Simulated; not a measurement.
Task: Excited configurations of the radium ion Ra3+: one electron is placed in a higher orbital outside [Hg] 6p4. The ground configuration is [Hg] 6p5. Calculated with a radial shooting solver on a logarithmic mesh with Libxc functionals: Dirac Kohn-Sham, PBEsol, spin-unpolarised, spherical densities, finite nucleus; open shells are shared between the two j in proportion to 2j + 1; Fermi nuclear charge, rms radius 5.7211 fm. Excitation = E - E(ground); binding = E(ion) - E, where the ion is the core of charge +4; n* = 4/sqrt(2 binding) in atomic units, and the quantum defect is n - n*. Eigenvalue and <r> are those of j = l + 1/2.

outer orbital  excitation (eV)  binding (eV)     n*  quantum defect  eigenvalue (eV)  <r> (bohr)
5f                      21.080        23.839  3.022           1.978          -18.083       1.944
6d                      19.748        25.170  2.941           3.059          -20.995       2.801
7p                      25.693        19.226  3.365           3.635          -16.447       4.295
7d                      31.472        13.446  4.024           2.976          -11.728       5.615
7f                      36.621         8.297  5.122           1.878           -7.216       8.572

Estimate the row for 6f.

Result: excitation (eV) 32.463; binding (eV) 12.456; n* 4.181; quantum defect 1.819; eigenvalue (eV) -10.603; <r> (bohr) 5.161. The Delta-SCF ionisation energy is 44.918 eV (NIST Atomic Spectra Database: 41 eV, theoretical). Self-interaction in the functional shifts the binding energies and quantum defects, so they are the method's values and not measured ones. Spin polarisation and multiplet splitting are left out, so open shells lie too high by an amount that depends on their filling. Sharing an open shell by 2j + 1 raises it above the true ground level by a part of the spin-orbit splitting, which enters the differences from NIST.

Beside tabulated values, note that spin-unpolarised runs miss the spin-polarisation part of the exchange energy of open shells.

Run times: 8 timed runs behind this took 0.19 to 0.22 s of wall time each (median 0.21 s), on one thread (processor not recorded).
